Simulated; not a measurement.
An input meant for NbO₄H₃ (charge 0, singlet).

```yaml
crystal:
  periodic: [false, false, false]
  atoms:
    - {symbol: Nb, position_ang: [-0.584828, 0.767491, 1.108007]}
    - {symbol: O, position_ang: [-2.565452, 3.883664, 1.856403]}
    - {symbol: O, position_ang: [-2.960158, -1.912872, -1.066384]}
    - {symbol: O, position_ang: [2.982175, 2.099914, -0.936336]}
    - {symbol: O, position_ang: [4.068094, -0.962511, -0.967182]}
    - {symbol: H, position_ang: [0.108111, -0.738015, 4.688639]}
    - {symbol: H, position_ang: [-5.027337, -1.717011, -1.601901]}
    - {symbol: H, position_ang: [3.979374, -1.420683, -3.081225]}
basis:
  gaussian: {orbitals: def2-SVPD, nuclear_model: gaussian}
hamiltonian: {xc: {name: HF}}
scf: {omitted_lower_state_checks: [starts]}
```

```sh
$ dft run in.yaml --threads 4 --pin off --events-out ev --progress --plain --max-ram 3916MiB
```

Shortened log:

```
Functional definition: HF
1439 factors; their error is unknown
mean field evaluation 1: about -9552.9039 eV, gradient 1.4e2 eV
mean field evaluation 2: about -7904.2555 eV, gradient 4.2e2 eV
mean field evaluation 4: about -9456.9560 eV, gradient 1.1e2 eV
mean field evaluation 8: about -9650.1104 eV, gradient 5.2e1 eV
mean field evaluation 16: about -9682.1143 eV, gradient 3.7e0 eV
mean field evaluation 32: about -9682.6675 eV, gradient 2.6e-1 eV
mean field -9682.62819090 eV, -355.8300228946 hartree, gradient 9.5e-6 eV, S^2 0.000000; 0 other end points of the search recorded, 0 dependent functions left out
reference -9682.62819090 eV, -355.8300228946 hartree; 24, 24 occupied and 126, 126 virtual orbitals, 1439 factors
Total energy: -9682.62819090 eV, -355.8300228946 hartree
Checks for a lower state left out: starts
```

Task: Something in this input is off. What?

Result: The geometry is stretched to more than twice its size. Self-consistency was reached. The result belongs to that input, not to the species as meant.

Cost: the run behind this (8 atoms in its input) took 8 s (wall time) on 4 threads of Arm Neoverse V2. The host was shared, so the time is rough. The program was a development build.
